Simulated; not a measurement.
## Molecular dynamics of BBrFH$_{3}$

The input (input.yaml):

```yaml
crystal:
  periodic: [false, false, false]
  atoms:
    - { symbol: B, position_ang: [0.010193, -0.174065, 0.039596] }
    - { symbol: F, position_ang: [0.006957, 0.125723, 1.548954] }
    - { symbol: H, position_ang: [1.063119, 0.108129, -0.45325] }
    - { symbol: H, position_ang: [-1.062865, 0.039636, -0.444202] }
    - { symbol: Br, position_ang: [0.082024, -2.335095, 0.559892] }
    - { symbol: H, position_ang: [0.04527, -1.047526, 1.67131] }
basis:
  gaussian: { orbitals: def2-SVP }
hamiltonian:
  xc: b3lyp
md:
  timestep: 0.5
  n_steps: 200
  ensemble: nve
  temperature: 100.0
  initial_velocities: maxwell_boltzmann
  seed: 7466
```

Launched with:

```bash
$ dft run input.yaml --threads 2 --pin off --max-ram 3072MiB --backend cpu --events-out ev --progress --plain --runs-dir out
```

It starts at the highest image of a converged band, a first-order saddle point between two minima.

Output, in part (one step line in 4, the closing report, with atoms numbered from 0):

```
md step     0: t =     0.00 fs  T =   100.0 K  F+E_penalty+E_count = -73478.13632297 eV  E_kin = 0.051704 eV  conserved = -73478.08461897 eV  (24 SCF iters)
md step     4: t =     2.00 fs  T =    87.1 K  F+E_penalty+E_count = -73478.12961728 eV  E_kin = 0.045057 eV  conserved = -73478.08456065 eV  (29 SCF iters)
md step     8: t =     4.00 fs  T =    72.1 K  F+E_penalty+E_count = -73478.12176580 eV  E_kin = 0.037258 eV  conserved = -73478.08450800 eV  (29 SCF iters)
md step    12: t =     6.00 fs  T =    79.3 K  F+E_penalty+E_count = -73478.12552605 eV  E_kin = 0.041023 eV  conserved = -73478.08450332 eV  (29 SCF iters)
md step    16: t =     8.00 fs  T =   117.3 K  F+E_penalty+E_count = -73478.14506877 eV  E_kin = 0.060624 eV  conserved = -73478.08444513 eV  (24 SCF iters)
md step    20: t =    10.00 fs  T =   210.2 K  F+E_penalty+E_count = -73478.19311659 eV  E_kin = 0.108685 eV  conserved = -73478.08443192 eV  (28 SCF iters)
md step    24: t =    12.00 fs  T =   364.5 K  F+E_penalty+E_count = -73478.27296062 eV  E_kin = 0.188443 eV  conserved = -73478.08451766 eV  (29 SCF iters)
md step    28: t =    14.00 fs  T =   548.1 K  F+E_penalty+E_count = -73478.36797464 eV  E_kin = 0.283378 eV  conserved = -73478.08459705 eV  (29 SCF iters)
md step    32: t =    16.00 fs  T =   734.0 K  F+E_penalty+E_count = -73478.46410368 eV  E_kin = 0.379501 eV  conserved = -73478.08460300 eV  (28 SCF iters)
md step    36: t =    18.00 fs  T =   918.9 K  F+E_penalty+E_count = -73478.55979150 eV  E_kin = 0.475101 eV  conserved = -73478.08469097 eV  (29 SCF iters)
md step    40: t =    20.00 fs  T =  1067.0 K  F+E_penalty+E_count = -73478.63653013 eV  E_kin = 0.551695 eV  conserved = -73478.08483562 eV  (29 SCF iters)
md step    44: t =    22.00 fs  T =  1139.3 K  F+E_penalty+E_count = -73478.67383251 eV  E_kin = 0.589083 eV  conserved = -73478.08474949 eV  (29 SCF iters)
md step    48: t =    24.00 fs  T =  1186.4 K  F+E_penalty+E_count = -73478.69806727 eV  E_kin = 0.613422 eV  conserved = -73478.08464570 eV  (29 SCF iters)
md step    52: t =    26.00 fs  T =  1260.3 K  F+E_penalty+E_count = -73478.73630410 eV  E_kin = 0.651620 eV  conserved = -73478.08468387 eV  (29 SCF iters)
md step    56: t =    28.00 fs  T =  1340.6 K  F+E_penalty+E_count = -73478.77787988 eV  E_kin = 0.693147 eV  conserved = -73478.08473241 eV  (29 SCF iters)
md step    60: t =    30.00 fs  T =  1387.5 K  F+E_penalty+E_count = -73478.80207184 eV  E_kin = 0.717378 eV  conserved = -73478.08469391 eV  (44 SCF iters)
md step    64: t =    32.00 fs  T =  1393.6 K  F+E_penalty+E_count = -73478.80520275 eV  E_kin = 0.720525 eV  conserved = -73478.08467794 eV  (41 SCF iters)
md step    68: t =    34.00 fs  T =  1365.5 K  F+E_penalty+E_count = -73478.79066140 eV  E_kin = 0.706033 eV  conserved = -73478.08462883 eV  (43 SCF iters)
md step    72: t =    36.00 fs  T =  1338.5 K  F+E_penalty+E_count = -73478.77656592 eV  E_kin = 0.692045 eV  conserved = -73478.08452135 eV  (44 SCF iters)
md step    76: t =    38.00 fs  T =  1362.3 K  F+E_penalty+E_count = -73478.78894097 eV  E_kin = 0.704384 eV  conserved = -73478.08455673 eV  (33 SCF iters)
md step    80: t =    40.00 fs  T =  1423.7 K  F+E_penalty+E_count = -73478.82077364 eV  E_kin = 0.736118 eV  conserved = -73478.08465601 eV  (31 SCF iters)
md step    84: t =    42.00 fs  T =  1474.2 K  F+E_penalty+E_count = -73478.84687630 eV  E_kin = 0.762216 eV  conserved = -73478.08465998 eV  (43 SCF iters)
md step    88: t =    44.00 fs  T =  1502.0 K  F+E_penalty+E_count = -73478.86122801 eV  E_kin = 0.776602 eV  conserved = -73478.08462560 eV  (33 SCF iters)
md step    92: t =    46.00 fs  T =  1516.6 K  F+E_penalty+E_count = -73478.86880892 eV  E_kin = 0.784158 eV  conserved = -73478.08465077 eV  (33 SCF iters)
md step    96: t =    48.00 fs  T =  1520.7 K  F+E_penalty+E_count = -73478.87081950 eV  E_kin = 0.786246 eV  conserved = -73478.08457357 eV  (23 SCF iters)
md step   100: t =    50.00 fs  T =  1548.7 K  F+E_penalty+E_count = -73478.88529296 eV  E_kin = 0.800725 eV  conserved = -73478.08456830 eV  (23 SCF iters)
md step   104: t =    52.00 fs  T =  1604.0 K  F+E_penalty+E_count = -73478.91401831 eV  E_kin = 0.829345 eV  conserved = -73478.08467347 eV  (25 SCF iters)
md step   108: t =    54.00 fs  T =  1641.4 K  F+E_penalty+E_count = -73478.93336809 eV  E_kin = 0.848664 eV  conserved = -73478.08470423 eV  (32 SCF iters)
md step   112: t =    56.00 fs  T =  1643.3 K  F+E_penalty+E_count = -73478.93429929 eV  E_kin = 0.849675 eV  conserved = -73478.08462399 eV  (25 SCF iters)
md step   116: t =    58.00 fs  T =  1637.0 K  F+E_penalty+E_count = -73478.93102313 eV  E_kin = 0.846412 eV  conserved = -73478.08461145 eV  (25 SCF iters)
md step   120: t =    60.00 fs  T =  1635.5 K  F+E_penalty+E_count = -73478.93016236 eV  E_kin = 0.845594 eV  conserved = -73478.08456791 eV  (25 SCF iters)
md step   124: t =    62.00 fs  T =  1659.3 K  F+E_penalty+E_count = -73478.94247052 eV  E_kin = 0.857933 eV  conserved = -73478.08453739 eV  (26 SCF iters)
md step   128: t =    64.00 fs  T =  1718.4 K  F+E_penalty+E_count = -73478.97315167 eV  E_kin = 0.888496 eV  conserved = -73478.08465568 eV  (24 SCF iters)
md step   132: t =    66.00 fs  T =  1762.1 K  F+E_penalty+E_count = -73478.99583128 eV  E_kin = 0.911088 eV  conserved = -73478.08474304 eV  (25 SCF iters)
md step   136: t =    68.00 fs  T =  1750.2 K  F+E_penalty+E_count = -73478.98956330 eV  E_kin = 0.904899 eV  conserved = -73478.08466430 eV  (26 SCF iters)
md step   140: t =    70.00 fs  T =  1710.7 K  F+E_penalty+E_count = -73478.96909548 eV  E_kin = 0.884512 eV  conserved = -73478.08458359 eV  (23 SCF iters)
md step   144: t =    72.00 fs  T =  1681.1 K  F+E_penalty+E_count = -73478.95376872 eV  E_kin = 0.869212 eV  conserved = -73478.08455644 eV  (29 SCF iters)
md step   148: t =    74.00 fs  T =  1683.3 K  F+E_penalty+E_count = -73478.95482297 eV  E_kin = 0.870325 eV  conserved = -73478.08449769 eV  (23 SCF iters)
md step   152: t =    76.00 fs  T =  1739.3 K  F+E_penalty+E_count = -73478.98385358 eV  E_kin = 0.899265 eV  conserved = -73478.08458853 eV  (24 SCF iters)
md step   156: t =    78.00 fs  T =  1809.6 K  F+E_penalty+E_count = -73479.02035926 eV  E_kin = 0.935623 eV  conserved = -73478.08473663 eV  (30 SCF iters)
md step   160: t =    80.00 fs  T =  1826.9 K  F+E_penalty+E_count = -73479.02930045 eV  E_kin = 0.944556 eV  conserved = -73478.08474408 eV  (29 SCF iters)
md step   164: t =    82.00 fs  T =  1784.8 K  F+E_penalty+E_count = -73479.00741278 eV  E_kin = 0.922799 eV  conserved = -73478.08461412 eV  (23 SCF iters)
md step   168: t =    84.00 fs  T =  1734.4 K  F+E_penalty+E_count = -73478.98130532 eV  E_kin = 0.896735 eV  conserved = -73478.08456984 eV  (30 SCF iters)
md step   172: t =    86.00 fs  T =  1707.3 K  F+E_penalty+E_count = -73478.96726334 eV  E_kin = 0.882756 eV  conserved = -73478.08450719 eV  (30 SCF iters)
md step   176: t =    88.00 fs  T =  1732.8 K  F+E_penalty+E_count = -73478.98046000 eV  E_kin = 0.895938 eV  conserved = -73478.08452193 eV  (24 SCF iters)
md step   180: t =    90.00 fs  T =  1803.9 K  F+E_penalty+E_count = -73479.01733737 eV  E_kin = 0.932680 eV  conserved = -73478.08465771 eV  (30 SCF iters)
md step   184: t =    92.00 fs  T =  1858.7 K  F+E_penalty+E_count = -73479.04576124 eV  E_kin = 0.961002 eV  conserved = -73478.08475895 eV  (29 SCF iters)
md step   188: t =    94.00 fs  T =  1850.5 K  F+E_penalty+E_count = -73479.04146989 eV  E_kin = 0.956789 eV  conserved = -73478.08468095 eV  (29 SCF iters)
md step   192: t =    96.00 fs  T =  1806.0 K  F+E_penalty+E_count = -73479.01835534 eV  E_kin = 0.933752 eV  conserved = -73478.08460378 eV  (24 SCF iters)
md step   196: t =    98.00 fs  T =  1764.3 K  F+E_penalty+E_count = -73478.99675874 eV  E_kin = 0.912196 eV  conserved = -73478.08456261 eV  (30 SCF iters)
md step   200: t =   100.00 fs  T =  1752.0 K  F+E_penalty+E_count = -73478.99036163 eV  E_kin = 0.905829 eV  conserved = -73478.08453218 eV  (24 SCF iters)
Total energy: -73478.99061548 eV, -2700.3030992703 hartree
Atom 0 at    -0.017134     1.327211     0.246889 Å, force    -0.243357     0.698683    -0.921598 eV/Å
Atom 1 at    -0.039330     1.447661     1.557975 Å, force     0.072128    -0.237559    -0.138712 eV/Å
Atom 2 at     1.001778     1.452651    -0.402540 Å, force     0.197265    -0.225079     0.515063 eV/Å
Atom 3 at    -1.047756     1.265241    -0.404291 Å, force    -0.023181    -0.251394     0.531350 eV/Å
Atom 4 at     0.093860    -2.848114     0.554099 Å, force     0.098487    -0.533140    -0.389930 eV/Å
Atom 5 at     0.318750    -3.966076    -0.353205 Å, force    -0.101341     0.548488     0.403828 eV/Å
Dipole moment:     0.043063    -0.241369    -0.226022 e Å
```

The run went to its last step. The conserved energy stayed within 0.037 meV per atom of its start (net change 0.015 meV per atom), so the integration is sound. The kinetic energy rose, since the run started high on the potential surface and went downhill. It ends in pieces (BFH2 + BrH), so much of that is their flight and rotation, not heat. A run of 0.1 ps of so small a system gives no equilibrium averages. The orbitals stay closed-shell, which can raise the energy where a bond breaks towards radicals; this wasn't checked here.

Between its relaxed ends the band would form B1–Br5, F2–H6 and break B1–F2, Br5–H6. These pairs go: B1–Br5 2.22 → 4.19 Å, F2–H6 1.18 → 5.75 Å, B1–F2 1.54 → 1.32 Å, Br5–H6 1.70 → 1.46 Å. In the last frame they stand as before the step (other bonds may differ from the relaxed reactants and products). It ends as BFH2 + BrH. Pairs count as bonded within 1.25 times the sum of covalent radii (0.12 Å more for H–H).

Last frame:

```xyz
6
Properties=species:S:1:pos:R:3
B -0.017 1.327 0.247
F -0.039 1.448 1.558
H 1.002 1.453 -0.403
H -1.048 1.265 -0.404
Br 0.094 -2.848 0.554
H 0.319 -3.966 -0.353
```

Run time: 3.6 min on 2 threads of Arm Neoverse V2, on a shared host, peak memory 0.17 GiB.
